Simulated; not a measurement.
One change: `NC[SiH](O)F` becomes `NC[SiH](O)Br`.

PBE0-D4/def2-TZVP geometries, multiplicity 1. Each molecule was computed in one conformer, which needn't be the lowest.

Scalar relativity is left out up to krypton. Spin–orbit coupling is left out; it splits and shifts lone-pair levels of the heavy atoms by tenths of an eV.

```
                             property  `NC[SiH](O)F`
  HOMO–LUMO gap (PBE/def2-TZVPP) / eV           5.55
  LUMO energy (B3LYP/def2-TZVPP) / eV           0.01
 HOMO–LUMO gap (PBE0/def2-TZVPP) / eV           7.87
HOMO energy (ωB97M-V/def2-TZVPP) / eV          -9.90
HOMO–LUMO gap (B3LYP/def2-TZVPP) / eV           7.32
LUMO energy (ωB97M-V/def2-TZVPP) / eV           1.83
```

Question: What does the change do to each property? (An estimate is asked.)

Answer: The calculation gave: 
```json
{"property": "HOMO–LUMO gap (PBE/def2-TZVPP) / eV", "`NC[SiH](O)Br`": "4.74", "shift": "-0.81"}
{"property": "LUMO energy (B3LYP/def2-TZVPP) / eV", "`NC[SiH](O)Br`": "-0.07", "shift": "-0.08"}
{"property": "HOMO–LUMO gap (PBE0/def2-TZVPP) / eV", "`NC[SiH](O)Br`": "6.99", "shift": "-0.88"}
{"property": "HOMO energy (ωB97M-V/def2-TZVPP) / eV", "`NC[SiH](O)Br`": "-9.09", "shift": "0.81"}
{"property": "HOMO–LUMO gap (B3LYP/def2-TZVPP) / eV", "`NC[SiH](O)Br`": "6.47", "shift": "-0.85"}
{"property": "LUMO energy (ωB97M-V/def2-TZVPP) / eV", "`NC[SiH](O)Br`": "1.78", "shift": "-0.05"}
```

With PBE0 the HOMO rises by 0.76 eV and the LUMO falls by 0.10 eV, so the gap narrows by about 0.86 eV. PBE moves the HOMO by 0.68 eV and ωB97M-V by 0.81 eV.

Positive LUMOs are unbound, so they and the gaps depend on the basis.

B3LYP here is the variant with VWN-RPA as its local correlation; programs differ in this.

Wall-clock times of runs on species here (11 atoms): PBE0-D4/def2-TZVPP single point (2 runs), 3.1 to 6.5 s each on 2 to 4 threads; B97M-V/def2-TZVPP single point, 10 s on 4 threads; wB97M-V/def2-TZVPP single point (2 runs), 12 to 20 s each on 2 to 4 threads; PBE0-D4/def2-TZVP relaxation (2 runs), 15 to 55 s each on 2 to 4 threads, plus one NVIDIA H100 GPU for one of the runs; PBE0-D4/def2-TZVP vibrational analysis, 2.6 min on 4 threads. They ran on AMD EPYC 7R13 or Arm Neoverse V1. The hosts and some GPUs were shared with other jobs. The program was a development build.
